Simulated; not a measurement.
All-electron atom: Am+ in [Xe] 4f14 5d10 5f7 6s1 6p6 7s2 (not the ground configuration). Calculated with a radial shooting solver on a logarithmic mesh with Libxc functionals: Dirac Kohn-Sham, PBE, spin-unpolarised, spherical densities, point nucleus; open shells fill j = l - 1/2 first.

Unscreened Slater integrals over Kohn-Sham orbitals (cm^-1). Large and small components are both included.

\begin{tabular}{lr}
integral & value \\ \hline
F0(7s1/2,7s1/2) & 56074 \\
F0(7s1/2,5f7/2) & 70278 \\
G3(7s1/2,5f7/2) & 4866.7 \\
F0(7s1/2,5f5/2) & 70489 \\
G3(7s1/2,5f5/2) & 4553.0 \\
F0(7s1/2,6p3/2) & 67931 \\
G1(7s1/2,6p3/2) & 8456.2 \\
F0(5f7/2,5f7/2) & 153700 \\
F2(5f7/2,5f7/2) & 75149 \\
F4(5f7/2,5f7/2) & 48609 \\
F6(5f7/2,5f7/2) & 35517 \\
F0(5f7/2,5f5/2) & 155960 \\
F2(5f7/2,5f5/2) & 76351 \\
F4(5f7/2,5f5/2) & 49425 \\
G2(5f7/2,5f5/2) & 76255 \\
G4(5f7/2,5f5/2) & 49375 \\
G6(5f7/2,5f5/2) & 36094 \\
F0(5f7/2,6p3/2) & 124340 \\
F2(5f7/2,6p3/2) & 55275 \\
G2(5f7/2,6p3/2) & 37530 \\
G4(5f7/2,6p3/2) & 27438 \\
F0(5f5/2,5f5/2) & 158320 \\
F2(5f5/2,5f5/2) & 77661 \\
F4(5f5/2,5f5/2) & 50328 \\
F0(5f5/2,6p3/2) & 125430 \\
F2(5f5/2,6p3/2) & 54947 \\
G2(5f5/2,6p3/2) & 36216 \\
G4(5f5/2,6p3/2) & 26649 \\
F0(6p3/2,6p3/2) & 111120 \\
F2(6p3/2,6p3/2) & 60710 \\
\end{tabular}

Cost: the calculation behind this took 0.37 s on one thread (processor not recorded).
